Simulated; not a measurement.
Program: an electronic-structure code. Geometries: PBE0-D4/def2-TZVP. ΔE: electronic, gas phase. CBS: MP2 limit from def2 TZ/QZ plus the TZ coupled-cluster correction, frozen cores. This one scheme is used for every species. Functionals use def2-TZVPP. One conformer a species, not always the lowest. Close contacts that the SMILES don't draw, and that count in the energies: H···Al 2.01 Å in `[AlH2][S][AlH][SiH3]`.

Consider the hydrogenolysis of the Al–S bond: `[AlH2][S][AlH][SiH3]` + H₂ → `[AlH2][SiH3]` + `[AlH2][SH]`.

Q: Is it downhill or uphill in electronic energy at CCSD(T)/CBS, and by how much? (Estimate.)

A: The calculation gave: Uphill: ΔE = +28.3 kcal/mol.

Q: What do these levels give: LDA (SPW92), r2SCAN-D4, revPBE, CCSD/def2-SVP, MP2/def2-QZVPP, HF/CBS(def2)? (Best estimate.)

A: Computed: LDA (SPW92) 31.1, r2SCAN-D4 30.3, revPBE 24.8, CCSD/def2-SVP 21.5, MP2/def2-QZVPP 30.4, HF/CBS(def2) 16.0 kcal/mol.

Largest T1 diagnostic among the species: 0.013.

Leaving LDA and LC-ωPBE aside and taking each functional with its dispersion term where it has one, the values, not all of them listed here, spread over 6.3 kcal/mol, from CAM-B3LYP-D4 to r2SCAN-D4. LDA lies +4.0 kcal/mol from PBE without D4. From r2SCAN to r2SCAN0 (25 % exact exchange), in def2-TZVPP and without D4, ΔE moves by −0.8 kcal/mol.

Wall-clock times of runs on species here (2 to 10 atoms): CCSD(T)/def2-SVP single point (4 runs), 0.1 to 4.2 s each; B3LYP-D4/def2-TZVPP single point (4 runs), 0.1 to 13 s each; CCSD(T)/def2-TZVPP single point (4 runs), 0.1 s to 10 min each; MP2/def2-QZVPP single point, 48 s. They ran on 2 threads of Arm Neoverse V1 (where recorded). Some hosts were shared, and the program was a development build.
